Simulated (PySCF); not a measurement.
Compound: C3H6F3NSi.
Structure used (GFN2-xTB), in Å, numbered top down from 1:
```
atom  x, y, z in Å
F1     2.6033    0.6975    1.2262
C2     2.3493   -0.1254    0.2127
F3     3.3185   -1.0203    0.0856
C4     1.2682   -0.0120   -0.5475
F5     1.0850   -0.8923   -1.5499
C6     0.1454    0.9684   -0.3307
N7    -0.9474    0.3934    0.4083
Si8   -2.1166   -0.6582   -0.3140
H9     0.5382    1.8455    0.1929
H10   -0.2301    1.2706   -1.3108
H11   -0.7024    0.2312    1.3736
H12   -2.6049    0.0862   -1.4737
H13   -3.1057   -0.8225    0.7463
H14   -1.6015   -1.9626   -0.7463
```

Vertical excitations from PySCF (density fitting, frozen core in the response, grid level 2 and gas phase unless stated; continuum runs use non-equilibrium linear response for the excitations) on a GFN2-xTB geometry. Reference run:

```
                              settings    S1, eV (f)    S2, eV (f)    S3, eV (f)    S4, eV (f)    S5, eV (f)    S6, eV (f)  T1, eV (Tamm–Dancoff)  mean α (au)
PBE0/def2-SVPD, full TDDFT, 6 singlets  5.85 (0.021)  6.33 (0.011)  6.70 (0.057)  6.80 (0.029)  6.87 (0.007)  7.03 (0.009)                   4.45         73.9
```

Q: What do these settings give: (1) PBE/aug-cc-pVDZ, IEF-PCM water, energy threshold 1e-11 Eh, full TDDFT, 12 singlets; (2) PBE0/def2-SVPD, IEF-PCM chloroform, level shift 0.2 Eh, TDA, 1 singlet?

A: 
```json
{"settings": "PBE/aug-cc-pVDZ, IEF-PCM water, energy threshold 1e-11 Eh, full TDDFT, 12 singlets", "S1, eV (f)": "4.78 (0.021)", "S2, eV (f)": "5.11 (0.016)", "S3, eV (f)": "5.38 (0.005)", "S4, eV (f)": "5.45 (0.003)", "S5, eV (f)": "5.53 (0.006)", "S6, eV (f)": "5.58 (0.043)", "T1, eV (Tamm–Dancoff)": "–", "mean α (au)": "105.3"}
{"settings": "PBE0/def2-SVPD, IEF-PCM chloroform, level shift 0.2 Eh, TDA, 1 singlet", "S1, eV (f)": "5.88 (0.028)", "S2, eV (f)": "–", "S3, eV (f)": "–", "S4, eV (f)": "–", "S5, eV (f)": "–", "S6, eV (f)": "–", "T1, eV (Tamm–Dancoff)": "–", "mean α (au)": "89.0"}
```

(1) S1 moves by -1.07 eV; functional, basis and environment change together, so the shift can't be laid on one. (2) S1 moves by +0.03 eV; environment and response scheme change together, so the shift can't be laid on one. States are counted by energy in each run and needn't keep their character from row to row.

Q: Give the leading configurations of S1 (H = HOMO, L = LUMO) and the HOMO–LUMO gap of each run.

A: 
```tsv
settings	S1 configurations (weight)	S1 (eV)	orbital gap (eV)	S1 − gap (eV)
PBE0/def2-SVPD, full TDDFT, 6 singlets	H→L 0.90	5.85	7.09	-1.24
PBE/aug-cc-pVDZ, IEF-PCM water, energy threshold 1e-11 Eh, full TDDFT, 12 singlets	H→L 0.89, H→L+1 0.09	4.78	4.70	+0.08
PBE0/def2-SVPD, IEF-PCM chloroform, level shift 0.2 Eh, TDA, 1 singlet	H→L 0.89	5.88	7.12	-1.24
```

The species at its GFN2-xTB geometry (one conformer only).

Time and hardware: 3 timed runs behind this (inputs of 14 atoms) needed 47 to 66 s of wall time each, on one thread of Arm Neoverse N1. Among them: TDDFT PBE/aug-cc-pVDZ, 65 s; TDDFT PBE0/def2-SVPD, 66 s. The times give a sense of scale, and aren't a controlled comparison. The hosts were shared with other jobs.
